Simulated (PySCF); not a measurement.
Identify the unknown among the candidates.

All candidates are C7H10SSi.

| technique | computed result |
| --- | --- |
| Rotational structure | rotational constants A, B, C: 4.723, 0.336, 0.319 GHz [GFN2-xTB] |
| NMR, other nuclei | isotropic shieldings of nuclei other than C and H, by class: 403 (1 Si), 603 (1 S) ppm [GIAO PBE0/pcSseg-1] |
| 13C NMR | chemical shifts (computed TMS as zero) by class: 143.3 (1 C), 142.8 (1 C), 122.6 (1 C), 115.9 (1 C), 107.7 (1 C), 84.0 (1 C), 29.7 (1 C) ppm [GIAO PBE0/pcSseg-1] |
| 1H NMR | chemical shifts (computed TMS as zero) by class: 6.18 (1 H), 6.05 (1 H), 5.93 (1 H), 5.43 (1 H), 5.34 (1 H), 4.66 (3 H), 3.39 (2 H) ppm [GIAO PBE0/pcSseg-1] |
| Dipole | 1.09 D [PBE0/pcSseg-1] |

Gas-phase values; electronic properties from PySCF, density fitting. Levels stand in brackets. Geometry: GFN2-xTB, one conformer, isolated molecule. NMR classes are plain means over equivalent atoms (diastereotopic ones count apart unless rotation or inversion swaps them), as if these changed places fast.

Question: Which candidate is it?
A. `CC(S[SiH3])=C1C=CC=C1`
B. `C=CC1=CC(C)=CS[SiH2]1`
C. `CSC1=C[C@@]2([SiH3])C=C[C@@H]12`
D. `C=CCC#C/C=C\S[SiH3]`

Answer: D. It is `C=CCC#C/C=C\S[SiH3]`. Numbering: `[CH2:1]=[CH:2][CH2:3][C:4]#[C:5]/[CH:6]=[CH:7]\[S:8][SiH3:9]`. Its formula, C7H10SSi, gives 4 degrees of unsaturation: 0 rings and 4 π bonds in the structure found. 7 carbons fall into 7 classes; from least to most shielded: alkene CH carbon [C2] (143.3 ppm), alkene CH carbon [C7] (142.8 ppm), terminal =CH2 carbon [C1] (122.6 ppm), alkene CH carbon [C6] (115.9 ppm), alkyne carbon [C4] (107.7 ppm), alkyne carbon [C5] (84.0 ppm), allylic carbon [C3] (29.7 ppm). Hydrogen classes from least to most shielded: 1 H on an alkene CH carbon, C2 (6.18 ppm), 1 H on an alkene CH carbon, C7 (6.05 ppm), 1 H on an alkene CH carbon, C6 (5.93 ppm), 1 H on a terminal =CH2 carbon, C1 (5.43 ppm), 1 H on a terminal =CH2 carbon, C1 (5.34 ppm), 3 H on an SiH3 silicon, Si9 (4.66 ppm), 2 H on an allylic carbon, C3 (3.39 ppm). The other shieldings belong to: 403 ppm, SiH3 silicon [Si9]; 603 ppm, sulfur bonded to C and Si [S8]. The optimised geometry has point group C1 and is an asymmetric top.

The others, at the same levels:
- `CC(S[SiH3])=C1C=CC=C1` fails: its computed 13C shifts are 169.0 (1 C), 151.7 (1 C), 138.3 (1 C), 136.8 (1 C), 127.3 (1 C), 124.1 (1 C), 30.3 (1 C) ppm, 1H shifts are 6.65 (1 H), 6.55 (1 H), 6.42 (1 H), 6.22 (1 H), 4.84 (3 H), 2.62 (3 H) ppm and rotational constant A is 1.808 GHz (against 4.723 GHz).
- `CSC1=C[C@@]2([SiH3])C=C[C@@H]12` fails: its computed 13C shifts are 161.6 (1 C), 157.6 (1 C), 148.4 (1 C), 137.1 (1 C), 56.2 (1 C), 48.3 (1 C), 19.8 (1 C) ppm, 1H shifts are 6.94 (1 H), 6.88 (1 H), 6.18 (1 H), 4.07 (3 H), 3.78 (1 H), 2.25 (3 H) ppm and rotational constant A is 2.343 GHz (against 4.723 GHz).
- `C=CC1=CC(C)=CS[SiH2]1` fails: its computed 13C shifts are 152.8 (1 C), 152.1 (1 C), 132.2 (1 C), 130.4 (1 C), 124.6 (1 C), 120.9 (1 C), 29.0 (1 C) ppm, 1H shifts are 6.93 (1 H), 6.88 (1 H), 6.43 (1 H), 5.68 (2 H), 5.52 (1 H), 5.00 (1 H), 1.93 (3 H) ppm and rotational constant A is 1.643 GHz (against 4.723 GHz).

Each candidate is one conformer, not necessarily the lowest. Dipoles, sizes and rotational constants follow the conformer. The torsions of the flexible species, by atom-mapped SMILES:
- `[CH2:1]=[CH:2][CH2:3][C:4]#[C:5]/[CH:6]=[CH:7]\[S:8][SiH3:9]`: C1–C2–C3–C4 -121°, C6–C7–S8–Si9 180°
- `[CH3:1][C:2]([S:3][SiH3:4])=[C:5]1[CH:6]=[CH:7][CH:8]=[CH:9]1`: C1–C2–S3–Si4 135°
- `[CH3:1][S:2][C:3]1=[CH:4][C@@:5]2([SiH3:6])[CH:7]=[CH:8][C@@H:9]12`: C1–S2–C3–C4 1°
- `[CH2:1]=[CH:2][C:3]1=[CH:4][C:5]([CH3:6])=[CH:7][S:8][SiH2:9]1`: C1–C2–C3–C4 179°

Time and hardware: 4 timed runs behind this (PBE0/pcSseg-1 NMR shielding; inputs of 19 atoms) took 54 to 92 s of wall time each, on one thread of Arm Neoverse N1 or Arm Neoverse V2. The hosts were shared with other jobs.
